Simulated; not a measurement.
All-electron atom: No53+ in [Kr] 4d10 4f3.

Calculated with a radial shooting solver on a logarithmic mesh with Libxc functionals: non-relativistic Kohn-Sham, LB94 model potential, spin-polarised, spherical densities, point nucleus; open shells are filled with parallel spins first (spin-orbit coupling, left out, can overturn this in heavy ions); relativity is left out, which matters for an element this heavy.

Energy parts (hartree):
| part | energy |
|---|---|
| kinetic | 30873.3157 |
| electron-nucleus | -68161.1751 |
| Hartree | 6842.1093 |
(The LB94 potential has no energy functional, so no total or exchange-correlation energy is given.)

Orbitals (lengths in bohr, moments of r in powers of bohr; <r^-3> diverges for s and p1/2):
| orbital | occ. | eigenvalue (hartree) | <r^4> | <r^-3> | <1/r> | <r> |
|---|---|---|---|---|---|---|
| 1s down | 1 | -4679.145 | 2.154e-07 | - | 101.5 | 0.01481 |
| 1s up | 1 | -4679.145 | 2.154e-07 | - | 101.5 | 0.01481 |
| 2s down | 1 | -907.8906 | 0.00003307 | - | 24.18 | 0.06170 |
| 2s up | 1 | -907.8781 | 0.00003307 | - | 24.18 | 0.06170 |
| 2p down | 3 | -884.6138 | 0.00002036 | 38990 | 24.24 | 0.05195 |
| 2p up | 3 | -884.6048 | 0.00002036 | 38990 | 24.24 | 0.05195 |
| 3s up | 1 | -305.3025 | 0.0009830 | - | 9.710 | 0.1510 |
| 3s down | 1 | -305.2155 | 0.0009807 | - | 9.716 | 0.1509 |
| 3p up | 3 | -293.8740 | 0.0008402 | 9207 | 9.679 | 0.1427 |
| 3p down | 3 | -293.8064 | 0.0008381 | 9218 | 9.685 | 0.1426 |
| 3d up | 5 | -272.5613 | 0.0005210 | 1688 | 9.620 | 0.1231 |
| 3d down | 5 | -272.5338 | 0.0005195 | 1690 | 9.623 | 0.1231 |
| 4s up | 1 | -139.6020 | 0.01415 | - | 4.777 | 0.3005 |
| 4s down | 1 | -139.3385 | 0.01419 | - | 4.769 | 0.3008 |
| 4p up | 3 | -134.1613 | 0.01374 | 2899 | 4.730 | 0.2961 |
| 4p down | 3 | -133.8909 | 0.01379 | 2889 | 4.723 | 0.2964 |
| 4d up | 5 | -124.2367 | 0.01234 | 514.3 | 4.639 | 0.2838 |
| 4d down | 5 | -123.9525 | 0.01239 | 513.0 | 4.634 | 0.2841 |
| 4f up | 3 | -111.4390 | 0.008612 | 148.8 | 4.491 | 0.2559 |
| 4f down | 0 | -111.1664 | 0.008632 | 149.0 | 4.493 | 0.2559 |

The highest occupied level is 4f up at -3032.4 eV. The spin density at the nucleus is -0.90 e/bohr^3 (1s 0.04, 2s 0.63, 3s -12.02, 4s 10.45). For comparison, the ionisation energy in NIST's Atomic Spectra Database is 2950 eV (theoretical). In exact Kohn-Sham theory the highest level is minus the ionisation energy, but local and semilocal functionals leave it too shallow, through self-interaction and a potential that decays too fast; potentials with the right tail come closer. Summed over all electrons, <r^2> = 2.337 bohr^2, which gives a Langevin (diamagnetic) susceptibility term of -1.85 x 10^-6 cm^3/mol. The density falls to 0.001 e/bohr^3 at r = 0.83 bohr. The electron density at the nucleus is 7.684e+05 e/bohr^3. Spin moment in Bohr magnetons: 3.

Cost: the run behind this took 0.16 s of wall time on one thread (processor not recorded).
